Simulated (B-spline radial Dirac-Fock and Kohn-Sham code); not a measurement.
# Internal conversion coefficients of Rg at 100 keV

Z = 111 (roentgenium), transition energy 100 keV. Model: a Dirac-Hartree-Slater potential of the neutral atom with a Latter tail (no hole, which puts coefficients of high multipoles low close above an edge), finite nucleus with surface currents. Program: an atomic code on a B-spline grid. The K shell is not open to conversion at this energy. Subshells that would emit electrons below 1 keV are left out.

```
subshell  electron energy (keV)       E3        M1        M2        M3        M5
      L1                  62.00     34.1      22.5       235      1470     44800
      L2                  62.91      682      4.23      25.2       166      6500
      L3                  73.30      251    0.0467      65.9      3560    762000
      M1                  89.82     16.2      5.62      70.0       605     41100
      M2                  90.28      249      1.19      8.97      79.1      6010
      M3                  92.79     86.0    0.0136      21.3      1290    438000
      M4                  93.54     6.12   0.00131     0.489      22.4     11400
      M5                  93.98     10.9  0.000597    0.0108      20.9    116000
      N1                  97.10     5.55      1.65      21.5       199     16100
      N2                  97.33     78.5     0.354      2.80      26.5      2340
      N3                  98.04     26.8   0.00404      6.51       408    154000
      N4                  98.41     2.18  0.000449     0.176      8.32      4590
      N5                  98.53     3.95  0.000202   0.00378      7.64     45700
      N6                  99.01   0.0116  5.00e-06  9.41e-05    0.0339       191
      N7                  99.04  0.00333  4.06e-06  4.08e-05  0.000840       453
   total                            1490      36.4       469      8100  1.73e+06
```

Question: For a pure M2 transition, what fraction of decays emits a photon?

Answer: 1/(1 + α) = 0.00213 with the total α = 469; the total includes the outer subshells that are not listed.

Values without a named source are computed, but for edge energies of neutral atoms, which are taken from tables.
